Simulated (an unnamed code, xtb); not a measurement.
Species: CH3AlF, net charge 0, doublet state. It need not be the lowest isomer of its formula. SMILES: [CH3][Al][F]

Atoms: Al1, C2, H3, H4, H5, F6. Bonds: Al1-C2, Al1-F6, C2-H3, C2-H4, C2-H5.

Optimised bond lengths (Å) and angles (degrees) at several levels: GFN1-xTB with xtb; r2SCAN/def2-TZVP with the unnamed code; PBE0/def2-TZVP with the unnamed code.

```json
[
 {"coordinate": "Al1-C2", "GFN1-xTB": "2.162", "r2SCAN/def2-TZVP": "1.965", "PBE0/def2-TZVP": "1.966"},
 {"coordinate": "Al1-F6", "GFN1-xTB": "1.709", "r2SCAN/def2-TZVP": "1.662", "PBE0/def2-TZVP": "1.661"},
 {"coordinate": "C2-H3", "GFN1-xTB": "1.091", "r2SCAN/def2-TZVP": "1.095", "PBE0/def2-TZVP": "1.095"},
 {"coordinate": "C2-H5", "GFN1-xTB": "1.087", "r2SCAN/def2-TZVP": "1.090", "PBE0/def2-TZVP": "1.091"},
 {"coordinate": "C2-Al1-F6", "GFN1-xTB": "102.5", "r2SCAN/def2-TZVP": "115.5", "PBE0/def2-TZVP": "116.3"},
 {"coordinate": "Al1-C2-H3", "GFN1-xTB": "103.2", "r2SCAN/def2-TZVP": "108.7", "PBE0/def2-TZVP": "108.9"},
 {"coordinate": "Al1-C2-H5", "GFN1-xTB": "114.7", "r2SCAN/def2-TZVP": "114.0", "PBE0/def2-TZVP": "112.8"},
 {"coordinate": "H3-C2-H4", "GFN1-xTB": "111.5", "r2SCAN/def2-TZVP": "107.6", "PBE0/def2-TZVP": "107.9"},
 {"coordinate": "H3-C2-H5", "GFN1-xTB": "111.8", "r2SCAN/def2-TZVP": "108.8", "PBE0/def2-TZVP": "109.0"}
]
```
